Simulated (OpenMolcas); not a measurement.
**Levels of Rn IV by method**

- Program: OpenMolcas 26.06
- Basis: ANO-RCC-VQZP [9s8p6d4f3g]
- Scalar Hamiltonian: DKH2, point nucleus
- Active space: 3 electrons in 3 orbitals (6p)
- State averaging: 2S+1 = 4 odd, 1 root; 2S+1 = 2 odd, 8 roots
- Spin-orbit coupling: RASSI with atomic mean-field integrals over the reference wave functions, term energies averaged over their components

Methods on the same reference wave functions:
A. CASSCF
B. SS-CASPT2, IPEA 0.25 Eh, imaginary shift 0.1 Eh (closed shells correlated: 5d 6s)
C. XMS-CASPT2, IPEA 0.25 Eh, imaginary shift 0.1 Eh (closed shells correlated: 5d 6s)

Energies in cm⁻¹ above 6s² 6p³ ²D°_3/2.

| Level | A | B | C |
| --- | --- | --- | --- |
| 6s² 6p³ ²D°_3/2 [52 %] | 0.0 | 0.0 | 0.0 |
| 6s² 6p³ ²D°_5/2 | 8557 | 6990 | 6720 |
| 6s² 6p³ ²P°_1/2 | 20550 | 17670 | 16840 |
| 6s² 6p³ ²P°_3/2 [61 %] | 45765 | 43830 | 43300 |

A puts 6s² 6p³ ⁴S°_3/2 [54 %] lowest. B puts 6s² 6p³ ⁴S°_3/2 [46 %] lowest. C puts 6s² 6p³ ⁴S°_3/2 [44 %] lowest.

Between B and C the level of the table that moves most is 6s² 6p³ ²P°_1/2, by 830 cm-1 (lowest in C, highest in B). Moves below CASPT2's spread within the term are not significant.

The lowest spin-free term lies below A's lowest term by 0.546 hartree in B, 0.546 hartree in C.

CASPT2 breaks the degeneracy within a term, and the mean is taken; among the terms shown or strongly mixed into the levels shown the widest spread is 1800 cm-1 (6s² 6p³ ²D°, C). Spin-orbit splittings of 6p shells tend to come out small when the coupling is added on scalar orbitals. With the s shell closed, the reference lacks s² → p² mixing. Levels of configurations outside the active space are missing. The table leaves out levels that lie high or whose names do not pair safely across all columns.

A share in square brackets marks a mixed level and gives the weight of the term that names it, the lowest over the columns. ° marks odd parity.

Time and hardware: 3 timed runs behind this took 2.1 to 7.3 s of wall time each, on one thread (processor not recorded).
